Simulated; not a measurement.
Reaction (redistribution): `[SiH3][SbH2]` + `COCS[SiH3]` → `[SiH3]OCS[SiH3]` + `[CH3][SbH2]`

Calculated with an electronic-structure code (gas phase, PBE0-D4/def2-TZVP geometries, no zero-point term in ΔE). CCSD(T)/CBS adds triple-zeta CCSD(T) − MP2 to the extrapolated MP2 energy (def2 sets, frozen cores). DFT in def2-TZVPP. B3LYP here is the variant with VWN-RPA as its local correlation; programs differ in this. def2 core potentials past Kr. For Sb outer-core shells are correlated without core-valence functions, which leaves a few kJ/mol of doubt a bond. One conformer a species, not always the lowest.

CCSD(T)/CBS gives -1.03 eV.

(1) Another level gave -0.83 eV. Which?
A. PBE0/def2-TZVPP
B. r2SCAN-D4/def2-TZVPP
C. CCSD(T)/def2-TZVPP
D. B3LYP-D4/def2-TZVPP

Largest T1 diagnostic among the species: 0.014.

Answers

(1) A. PBE0 -0.83, CCSD(T)/def2-TZVPP -1.02, B3LYP-D4 -0.97, r2SCAN-D4 -0.91 eV.

From PBE to PBE0 (25 % exact exchange), in def2-TZVPP and without D4, ΔE moves by −0.05 eV.

CCSD(T)/CBS has its own doubt, a few kJ/mol and more with outer-core shells, so smaller differences from it don't rank the levels.

Wall-clock times of runs on species here (7 to 13 atoms): PBE0-D4/def2-TZVPP single point (4 runs), 2.4 to 3.3 s each; CCSD(T)/def2-TZVPP single point (4 runs), 18 s to 3.1 min each. They ran on 2 to 4 threads of AMD EPYC 7R43 (where recorded). Some hosts were shared, so the times are rough. The program was a development build.
